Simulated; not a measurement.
Reactions of CH₆BNOSi (`B[SiH2]C(=N)O`).

Program: an electronic-structure code. Geometries: PBE0-D4/def2-TZVP. ΔE: electronic, gas phase. CCSD(T)/CBS adds triple-zeta CCSD(T) − MP2 to the extrapolated MP2 energy (def2 sets, frozen cores). This one scheme is used for every species. Functionals use def2-TZVPP. def2 core potentials past Kr. For Ge, In, Se outer-core shells are correlated without core-valence functions, which leaves a few kJ/mol of doubt a bond. Scalar relativity is left out up to krypton. One conformer a species, not always the lowest.

```csv
reaction,MP2/CBS(def2) (kJ/mol),ωB97X-V (kJ/mol),PBE-D4 (kJ/mol),PBE0-D4 (kJ/mol)
`B[SiH2]C(=N)O` + `C[SiH2]B[SiH3]` → `BB[SiH2]C` + `N=C(O)[SiH2][SiH3]`,-66,-66,-78,-73
`B[SiH2]C(=N)O` + `[OH][GeH3]` → `B[O][GeH3]` + `N=C(O)[SiH3]`,-189,-183,-176,-177
`B[SiH2]C(=N)O` + `CBCl` → `BB(C)Cl` + `N=C(O)[SiH3]`,-25,-24,-25,-24
`B[SiH2]C(=N)O` + `O[SiH2]F` → `B[SiH2]O[SiH2]F` + `N=CO`,-128,-127,-111,-121
`B[SiH2]C(=N)O` + `O=[C](O)[GeH3]` → `BO[C](=O)[GeH3]` + `N=C(O)[SiH3]`,-150,-142,-132,-135
`B[SiH2]C(=N)O` + `[SiH3]C[SiH2][SeH]` → `B[SiH2]C[SiH3]` + `N=C(O)[SiH2][SeH]`,8,7,6,6
`B[SiH2]C(=N)O` + `[OH][InH2]` → `B[SiH2][InH2]` + `N=C(O)O`,-12,-9,-41,-42
`B[SiH2]C(=N)O` + `OBF` → `B[SiH2]OBF` + `N=CO`,-110,-109,-94,-102
`B[SiH2]C(=N)O` + `BO` → `BOB` + `N=C(O)[SiH3]`,-153,-144,-130,-137
`B[SiH2]C(=N)O` + `COCF` → `B[SiH2]F` + `COCC(=N)O`,-197,-182,-167,-177
```

Question: Give the CCSD(T)/CBS values in the same order. (An estimate is asked.)

Answer: Computed: -63, -183, -23, -126, -145, 7, -8, -108, -146, -188 kJ/mol.

Largest T1 diagnostic: 0.017, for `[OH][InH2]`.

Wall times of runs on species here (5 to 13 atoms): PBE-D4/def2-TZVPP single point (27 runs), 0.4 to 4.4 s each; wB97X-V/def2-TZVPP single point (27 runs), 1 to 14 s each; PBE0-D4/def2-TZVP relaxation (27 runs), 2.2 s to 2.2 min each; CCSD(T)/def2-TZVPP single point (27 runs), 2.5 s to 10 min each. They ran on 2 to 4 threads of various AMD EPYC, Arm Neoverse and Intel Xeon processors (where recorded). Some hosts were shared, and the program was a development build.
